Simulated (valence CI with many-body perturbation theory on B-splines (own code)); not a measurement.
## Cn⁶³⁺: E2, M1 decay

Computed by configuration interaction combined with many-body perturbation theory (CI+MBPT): three valence electrons over a frozen Dirac-Fock core [Kr] 4d10, radial functions for each j: 7 s, 7 p, 7 d, 7 f, 4 g, 2 h, with the one-electron correlation potential Σ1 (screened to all orders), the two-electron term Σ2, the three-electron term Σ3, Breit, model QED; selected single and double excitations, second order for the rest, scaled by the run's own slope (own B-spline code, finite nucleus).

No measured spectrum was set against this ion. As an estimate, large intervals hold to a few tenths of a per cent, small ones and those within an open d or f shell to about a per cent. The list stops below the first excitations out of the core. Only levels of the ground parity were solved; by the run's estimate the other parity begins above the list, which can be wrong where configurations are misplaced. The start configuration was taken from a lighter ion of the sequence.

Lines 51 to 100 of 120 in falling wavelength, among levels below 2675600 cm⁻¹, chosen from the decays that carry over 1 % of a level's rate. Wavelengths and rates use the calculated energies. Electric multipoles are in the length gauge, E1 and E2 with the static RPA response of the core. Weak lines are less certain than strong ones. Lines between different terms over intervals too small for the method are left out, as are lines whose strength nearly cancels. The highest levels of a list are the least certain. Branching is blank where the lifetime is uncertain.

Levels are named by their leading jj configuration (3d3/2^4 stands for four electrons in 3d with j = 3/2), which in mixed levels can hold well under half, so a name can repeat and another be missing. Letters in brackets count levels of one name in rising energy.

```tsv
λ vac (nm)	Upper	Lower	Type	A (s⁻¹)	Branch %
28.33	(4f5/2 4f7/2^2) J=13/2 [b]	(4f5/2^2 4f7/2) J=11/2 [b]	M1	1.98e+05	43.0
28.22	(4f5/2 4f7/2^2) J=7/2 [a]	(4f5/2^2 4f7/2) J=7/2 [a]	M1	2.98e+05	22.9
28.17	(4f5/2 4f7/2^2) J=15/2	(4f5/2^2 4f7/2) J=13/2	M1	4.14e+05	52.5
28.08	(4f5/2 4f7/2^2) J=11/2 [a]	(4f5/2^2 4f7/2) J=13/2	M1	5.38e+04	6.7
27.95	(4f5/2 4f7/2^2) J=7/2 [a]	(4f5/2^2 4f7/2) J=5/2 [a]	M1	8.76e+05	67.1
27.48	(4f7/2^3) J=11/2	(4f5/2 4f7/2^2) J=9/2 [b]	M1	6.01e+05	34.0
27.33	(4f5/2 4f7/2^2) J=7/2 [b]	(4f5/2^2 4f7/2) J=9/2 [b]	M1	1.30e+04	1.3
27.29	(4f5/2 4f7/2^2) J=3/2 [a]	(4f5/2^2 4f7/2) J=3/2 [a]	M1	1.06e+06	80.4
27.04	(4f5/2 4f7/2^2) J=3/2 [a]	(4f5/2^2 4f7/2) J=5/2 [a]	M1	1.52e+05	11.5
26.88	(4f5/2 4f7/2^2) J=13/2 [a]	(4f5/2^2 4f7/2) J=11/2 [a]	M1	1.56e+06	90.7
26.80	(4f7/2^3) J=9/2	(4f5/2 4f7/2^2) J=7/2 [a]	M1	7.35e+05	41.8
26.72	(4f5/2 4f7/2^2) J=3/2 [b]	(4f5/2^2 4f7/2) J=3/2 [b]	M1	3.30e+05	22.7
26.67	(4f5/2 4f7/2^2) J=3/2 [b]	(4f5/2^2 4f7/2) J=1/2	M1	6.92e+05	47.5
26.63	(4f5/2 4f7/2^2) J=3/2 [b]	(4f5/2^2 4f7/2) J=5/2 [b]	M1	2.03e+05	13.9
26.60	(4f5/2 4f7/2^2) J=9/2 [a]	(4f5/2^2 4f7/2) J=9/2 [a]	M1	9.40e+05	66.7
26.57	(4f7/2^3) J=9/2	(4f5/2 4f7/2^2) J=11/2 [a]	M1	2.04e+05	11.6
26.15	(4f5/2^2 4f7/2) J=9/2 [a]	(4f5/2^3) J=9/2	M1	6.40e+05	99.9
25.93	(4f5/2 4f7/2^2) J=13/2 [b]	(4f5/2^2 4f7/2) J=15/2	M1	6.29e+04	13.6
25.78	(4f5/2 4f7/2^2) J=5/2 [b]	(4f5/2^2 4f7/2) J=3/2 [b]	M1	3.16e+05	18.4
25.77	(4f5/2 4f7/2^2) J=11/2 [a]	(4f5/2^2 4f7/2) J=9/2 [a]	M1	5.18e+05	64.1
25.74	(4f7/2^3) J=9/2	(4f5/2 4f7/2^2) J=9/2 [a]	M1	7.16e+05	40.7
25.69	(4f5/2 4f7/2^2) J=5/2 [b]	(4f5/2^2 4f7/2) J=5/2 [b]	M1	6.92e+05	40.2
25.56	(4f5/2 4f7/2^2) J=7/2 [a]	(4f5/2^2 4f7/2) J=9/2 [a]	M1	2.52e+04	1.9
25.54	(4f5/2 4f7/2^2) J=5/2 [a]	(4f5/2^2 4f7/2) J=7/2 [a]	M1	2.30e+05	28.1
25.54	(4f5/2 4f7/2^2) J=5/2 [a]	(4f5/2^2 4f7/2) J=3/2 [a]	M1	2.76e+05	33.6
25.54	(4f5/2 4f7/2^2) J=9/2 [b]	(4f5/2^2 4f7/2) J=7/2 [a]	M1	1.07e+05	8.5
25.44	(4f7/2^3) J=15/2	(4f5/2 4f7/2^2) J=13/2 [a]	M1	1.21e+06	71.1
25.34	(4f5/2 4f7/2^2) J=17/2	(4f5/2^2 4f7/2) J=15/2	M1	4.18e+05	99.5
25.32	(4f5/2 4f7/2^2) J=5/2 [a]	(4f5/2^2 4f7/2) J=5/2 [a]	M1	9.81e+04	11.9
25.15	(4f5/2^2 4f7/2) J=5/2 [b]	(4f5/2^3) J=3/2	M1	2.73e+05	38.4
25.12	(4f5/2^2 4f7/2) J=1/2	(4f5/2^3) J=3/2	M1	4.90e+05	99.6
25.07	(4f5/2 4f7/2^2) J=9/2 [c]	(4f5/2^2 4f7/2) J=9/2 [b]	M1	1.89e+05	
25.07	(4f5/2^2 4f7/2) J=3/2 [b]	(4f5/2^3) J=3/2	M1	7.04e+03	2.7
24.97	(4f5/2 4f7/2^2) J=5/2 [c]	(4f5/2^2 4f7/2) J=7/2 [c]	M1	5.63e+05	65.1
24.73	(4f7/2^3) J=11/2	(4f5/2 4f7/2^2) J=11/2 [a]	M1	2.87e+05	16.2
24.71	(4f5/2 4f7/2^2) J=7/2 [b]	(4f5/2^2 4f7/2) J=5/2 [b]	M1	6.88e+05	70.6
24.41	(4f5/2 4f7/2^2) J=5/2 [b]	(4f5/2^2 4f7/2) J=7/2 [b]	M1	2.85e+05	16.6
24.25	(4f5/2 4f7/2^2) J=1/2	(4f5/2^2 4f7/2) J=3/2 [a]	M1	5.27e+04	6.4
24.14	(4f5/2^2 4f7/2) J=13/2	(4f5/2^3) J=9/2	E2	7.13e+01	1.7
24.01	(4f7/2^3) J=11/2	(4f5/2 4f7/2^2) J=9/2 [a]	M1	3.33e+05	18.8
24.01	(4f5/2 4f7/2^2) J=9/2 [a]	(4f5/2^2 4f7/2) J=11/2 [a]	M1	1.41e+05	10.0
23.89	(4f5/2 4f7/2^2) J=11/2 [b]	(4f5/2^2 4f7/2) J=13/2	M1	6.69e+04	9.6
23.85	(4f5/2^2 4f7/2) J=7/2 [a]	(4f5/2^3) J=9/2	M1	1.57e+05	87.5
23.69	(4f5/2 4f7/2^2) J=13/2 [b]	(4f5/2^2 4f7/2) J=13/2	M1	1.92e+05	41.7
23.52	(4f5/2 4f7/2^2) J=7/2 [b]	(4f5/2^2 4f7/2) J=7/2 [b]	M1	9.19e+04	9.4
23.33	(4f5/2 4f7/2^2) J=11/2 [a]	(4f5/2^2 4f7/2) J=11/2 [a]	M1	1.80e+05	22.3
23.22	(4f5/2 4f7/2^2) J=7/2 [c]	(4f5/2^2 4f7/2) J=9/2 [b]	M1	3.71e+05	64.1
23.02	(4f5/2 4f7/2^2) J=9/2 [c]	(4f5/2^2 4f7/2) J=11/2 [b]	M1	2.38e+05	
22.74	(4f5/2 4f7/2^2) J=3/2 [b]	(4f5/2^2 4f7/2) J=5/2 [a]	M1	2.27e+05	15.6
22.22	(4f5/2 4f7/2^2) J=5/2 [b]	(4f5/2^2 4f7/2) J=7/2 [a]	M1	1.87e+05	10.9
```

Cost: the run behind this needed 37 s (wall time) on one thread of Intel Xeon at 2.3 GHz. The host was shared, so the time is rough.
